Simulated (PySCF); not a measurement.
# Gd(P5)(CH3)2 at several levels of theory

Computed with PySCF 2.14.0 (density fitting, no spin-orbit coupling) at the geometry relaxed with TPSS:

```xyz
14
Gd(P5)(CH3)2 (singlet in the valence; each metal's 4f electrons, 7 of them, lie in its core potential, out of spins and levels)
Gd   -0.0143   -0.6877   -1.1368
P    -0.0205    1.7213    0.9257
P    -1.7637    0.5170    1.2001
P    -1.0932   -1.4716    1.6549
P     1.0477   -1.4740    1.6545
P     1.7216    0.5143    1.2032
C     1.9459   -0.0441   -2.3664
H     1.5800    0.2625   -3.3743
H     2.6259    0.7531   -2.0150
H     2.5729   -0.9557   -2.5070
C    -1.9186    0.1298   -2.3470
H    -1.7411   -0.2280   -3.3903
H    -2.9228   -0.2245   -2.0415
H    -1.9668    1.2368   -2.3987
```

```csv
level,basis,state,HOMO (eV),gap (eV),charge on Gd1 (e),population of f-type functions on Gd1 (polarisation alone where 4f lies in the core),dipole about the centre of mass (D),largest force component (eV/Å)
TPSS,"Gd lcecp-1-SVP with ECP53, P def2-SVP, C def2-SVP, H def2-SVP",singlet,-5.64,1.92,0.92,0.03,3.24,0.03
TPSS,"Gd lcecp-1-TZVP with ECP53, P def2-TZVP, C def2-TZVP, H def2-TZVP",singlet,-5.63,1.93,1.36,0.03,3.04,0.34
```

In the lcecp rows the 4f levels are missing from HOMO and gap, and the state counts the valence alone.

Charges are Mulliken's, which hang on the basis. The relaxation used the grid (50, 194), these runs (75, 302) or, all-electron (x2c bases, spin-free X2C Hamiltonian), (99, 590).

Order these levels, in the first row's basis, by the HOMO–LUMO gap they give here, smallest first.
A. TPSSh
B. CAM-B3LYP
C. PBE0
D. BP86

D (1.87 eV), A (2.58 eV), C (3.53 eV), B (5.74 eV).

And their other results?


| level | state | HOMO (eV) | gap (eV) | charge on Gd1 (e) | population of f-type functions on Gd1 (polarisation alone where 4f lies in the core) | dipole about the centre of mass (D) | largest force component (eV/Å) |
| --- | --- | --- | --- | --- | --- | --- | --- |
| CAM-B3LYP | singlet | -7.89 | 5.74 | 0.84 | 0.03 | 2.95 | 0.51 |
| TPSSh | singlet | -6.08 | 2.58 | 0.98 | 0.03 | 3.20 | 0.17 |
| BP86 | singlet | -5.64 | 1.87 | 0.75 | 0.03 | 3.12 | 0.22 |
| PBE0 | singlet | -6.68 | 3.53 | 0.94 | 0.03 | 3.07 | 0.37 |

In the first row's basis the gap widens with exact exchange: 1.9 eV for BP86, TPSS (none); 2.6 to 3.5 eV for TPSSh, PBE0 (a fixed share); 5.7 eV for CAM-B3LYP (rising or full at long range).

No frequency check is given that shows the relaxed geometry to be a minimum. An lcecp potential fixes the number of 4f electrons, so in runs with it no electron can move into or out of that shell.

Run times: 6 timed runs behind this (inputs of 14 atoms) took 14 s to 1.7 min of wall time each (median 23 s), on 4 threads of Arm Neoverse V1. The hosts were shared with other jobs, which can slow a run.
